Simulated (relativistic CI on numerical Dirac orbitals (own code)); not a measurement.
## The 49-electron sequence from Tm²⁰⁺ to Ra³⁹⁺

Computed by Dirac-Coulomb-Breit CI, KLI orbitals optimised for each configuration, a model potential for QED, unscaled Slater integrals (own radial code, finite nucleus).

Configuration list (outside the closed core [Kr] 4d10): 4f 5s2, 4f3, 5s2 5p, 4f2 5s, 4f 5s 5p, 4f2 5p, 4f 5p2, 5p3. Double excitations out of closed p, d and f shells are left out; levels of such configurations are missing from the list, as are those of other unlisted configurations, and high levels can miss mixing partners.

Energies above each ion's lowest level, in cm⁻¹. Levels are followed by their leading LS label, which can pass from one level to another where the coupling changes.

```csv
Ion,4f3 4I°_9/2,4f3 4I°_11/2,4f3 4I°_13/2,4f3 4F°_3/2,4f3 4F°_5/2
Tm²⁰⁺,0.0,10421.6,20330.1,32316.5,38945.3
Yb²¹⁺,0.0,11948.4,23112.3,33763.5,41491.7
Lu²²⁺,0.0,13626.2,26129.2,35198.0,44139.5
Hf²³⁺,0.0,15464.2,29388.8,36619.5,46885.2
Ta²⁴⁺,0.0,17472.2,32898.4,38028.0,49720.7
W²⁵⁺,0.0,19659.7,36663.9,39423.4,52630.9
Re²⁶⁺,0.0,22036.4,40690.2,40806.2,55593.2
Os²⁷⁺,0.0,24612.1,44980.8,42176.9,58577.6
Ir²⁸⁺,0.0,27396.6,49537.7,43536.3,61550.4
Pt²⁹⁺,0.0,30399.7,54362.2,44885.1,64480.5
Au³⁰⁺,0.0,33631.3,59454.1,46224.3,67346.5
Hg³¹⁺,0.0,37101.5,64812.8,47554.8,70139.5
Tl³²⁺,0.0,40820.2,70437.2,48877.7,87272.9
Pb³³⁺,0.0,44797.5,76326.5,50193.7,92102.6
Bi³⁴⁺,0.0,49043.5,82480.2,51503.8,97250.5
At³⁶⁺,0.0,58382.9,95584.7,54109.4,108504.3
Rn³⁷⁺,0.0,63497.3,102541.2,55406.5,114616.6
Fr³⁸⁺,0.0,68921.7,109773.0,56700.7,121058.9
Ra³⁹⁺,0.0,74667.1,117287.1,57992.5,127838.4
```

The lowest level keeps the configuration 4f3 and J = 9/2 throughout.

Between Z = 85 and 88 the energy of 4f3 4I°_11/2 follows a local power law Z^7.1. For orientation: electrostatic splittings inside a shell grow about linearly with the screened charge, excitations that change n as its square, and fine structure as its fourth power; written in Z itself the exponents are larger, since the screened charge grows faster in proportion.

Timing: 19 timed runs behind this took 0.32 to 0.39 s of wall time each (median 0.33 s), on one thread of Intel Xeon 6975P-C (Granite Rapids). The hosts were shared with other jobs, which can slow a run.
